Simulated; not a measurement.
Born–Oppenheimer molecular dynamics of C₂H₆BNa (10 atoms, charge 0, multiplicity 1). It starts at the highest image of a converged band. Of that band: Neighbouring images differ by up to 1.5 eV, so the band resolves the path poorly. A vibrational analysis at the climbing image gives one clearly imaginary mode, 1196i cm⁻¹: a first-order saddle point.

The calculation used RKS r2SCAN-D4/def2-SVP.

```json
{
  "ensemble": "NVE (velocity Verlet)",
  "time step": "0.5 fs",
  "steps asked": "200",
  "starting velocities drawn for": "100 K",
  "seed": "12548"
}
```

First frame:

```xyz
10
Properties=species:S:1:pos:R:3
C -0.370 1.243 -0.433
B -0.213 -0.315 -0.136
C 1.058 -0.893 0.369
Na -2.145 -1.895 -0.542
H 0.597 1.782 -0.386
H -1.060 1.726 0.281
H -0.796 1.438 -1.432
H 1.200 -1.945 0.649
H -0.239 -0.860 1.080
H 1.968 -0.280 0.549
```

(1) How far do the bonds stretch over the last three quarters of this one trajectory? (Pairs bonded in most of those frames.)

## Answers

(1) 
| bond | mean (Å) | spread (Å) | shortest | longest |
| --- | --- | --- | --- | --- |
| C1–B2 | 1.584 | 0.045 | 1.52 | 1.68 |
| C1–H5 | 1.112 | 0.008 | 1.09 | 1.13 |
| C1–H6 | 1.117 | 0.012 | 1.10 | 1.14 |
| C1–H7 | 1.106 | 0.022 | 1.07 | 1.14 |
| B2–C3 | 1.601 | 0.055 | 1.51 | 1.71 |
| B2–Na4 | 2.600 | 0.062 | 2.48 | 2.66 |
| C3–H8 | 1.105 | 0.011 | 1.08 | 1.13 |
| C3–H9 | 1.120 | 0.042 | 1.05 | 1.20 |
| C3–H10 | 1.118 | 0.018 | 1.08 | 1.16 |

Mean temperature of the second half: 473 K. The conserved energy stayed within 0.11 meV per atom of its start (net change -0.061 meV per atom), so the integration is sound. The system heated up, since it started high on the potential surface and ran downhill. A run of 0.1 ps of so small a system gives no equilibrium averages. The orbitals stay closed-shell, which can raise the energy where a bond breaks towards radicals; this wasn't checked here.

The run took 9.7 min on 2 threads of Arm Neoverse V2, on a shared host, peak memory 0.14 GiB.
